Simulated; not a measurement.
Series: H-ended zinc-blende SiC [110] rods of face-fused cages. Gas-phase values, no solvent. Each species was relaxed from one start; no search for lower structures was made at this level.

Computed with PBE-D3(BJ)/def2-SVP run with an electronic-structure code.

| species | vertical ionisation energy (Delta-SCF) (eV) | LUMO (eV) | HOMO (eV) |
|---|---|---|---|
| C7Si7H20 rod of 2 cages | 8.35 | -0.66 | -6.37 |
| C15Si15H36 rod of 6 cages | 7.40 | -1.16 | -5.89 |
| C19Si19H44 rod of 8 cages | 7.16 | -1.28 | -5.77 |
| C23Si23H52 rod of 10 cages | 6.97 | -1.35 | -5.69 |
